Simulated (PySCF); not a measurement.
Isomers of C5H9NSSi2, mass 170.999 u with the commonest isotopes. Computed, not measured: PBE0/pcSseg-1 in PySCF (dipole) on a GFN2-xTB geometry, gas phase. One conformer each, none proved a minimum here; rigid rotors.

Question: Order these by out-of-plane moment Σ m c² = (Ia + Ib − Ic)/2, largest first.
A. `[SH:1][SiH2:2][SiH2:3][c:4]1[cH:5][cH:6][cH:7][cH:8][n:9]1` with H–S1–Si2–Si3 -22°, S1–Si2–Si3–C4 42°, Si2–Si3–C4–C5 142°
B. `[SH:1][SiH2:2][SiH2:3][c:4]1[cH:5][cH:6][n:7][cH:8][cH:9]1` with H–S1–Si2–Si3 -57°, S1–Si2–Si3–C4 177°, Si2–Si3–C4–C5 -86°
C. `[SH:1][SiH2:2][SiH2:3][c:4]1[cH:5][cH:6][cH:7][n:8][cH:9]1` with H–S1–Si2–Si3 53°, S1–Si2–Si3–C4 -46°, Si2–Si3–C4–C5 82°

Answer: C (78.49 u·Å²), B (73.60 u·Å²), A (22.20 u·Å²).

Question: Order these by rotational constant A, largest first.
A. `[SH:1][SiH2:2][SiH2:3][c:4]1[cH:5][cH:6][cH:7][n:8][cH:9]1` with H–S1–Si2–Si3 53°, S1–Si2–Si3–C4 -46°, Si2–Si3–C4–C5 82°
B. `[SH:1][SiH2:2][SiH2:3][c:4]1[cH:5][cH:6][cH:7][cH:8][n:9]1` with H–S1–Si2–Si3 -22°, S1–Si2–Si3–C4 42°, Si2–Si3–C4–C5 142°
C. `[SH:1][SiH2:2][SiH2:3][c:4]1[cH:5][cH:6][n:7][cH:8][cH:9]1` with H–S1–Si2–Si3 -57°, S1–Si2–Si3–C4 177°, Si2–Si3–C4–C5 -86°

Answer: C (3095 MHz), B (1783 MHz), A (1611 MHz).

Question: Order these by rotational constant C, smallest first.
A. `[SH:1][SiH2:2][SiH2:3][c:4]1[cH:5][cH:6][n:7][cH:8][cH:9]1` with H–S1–Si2–Si3 -57°, S1–Si2–Si3–C4 177°, Si2–Si3–C4–C5 -86°
B. `[SH:1][SiH2:2][SiH2:3][c:4]1[cH:5][cH:6][cH:7][n:8][cH:9]1` with H–S1–Si2–Si3 53°, S1–Si2–Si3–C4 -46°, Si2–Si3–C4–C5 82°
C. `[SH:1][SiH2:2][SiH2:3][c:4]1[cH:5][cH:6][cH:7][cH:8][n:9]1` with H–S1–Si2–Si3 -22°, S1–Si2–Si3–C4 42°, Si2–Si3–C4–C5 142°

Answer: A (379.3 MHz), C (486.1 MHz), B (513.6 MHz).

```csv
SMILES,point group,Ia (u·Å²),Ib (u·Å²),Ic (u·Å²),κ,μa (D),μb (D),μc (D)
S[SiH2][SiH2]c1ccccn1,C1,283.40,800.66,1039.65,-0.78,4.52,1.62,0.54
S[SiH2][SiH2]c1cccnc1,C1,313.68,827.38,984.08,-0.82,0.22,0.49,1.18
S[SiH2][SiH2]c1ccncc1,–,163.27,1316.21,1332.27,-1.00,0.18,0.46,1.05
```

Cost: 3 timed runs behind this (PBE0/pcSseg-1 NMR shielding; inputs of 18 atoms) took 82 s to 1.7 min of wall time each, on one thread of Arm Neoverse N1. The hosts were shared with other jobs, which can slow a run.
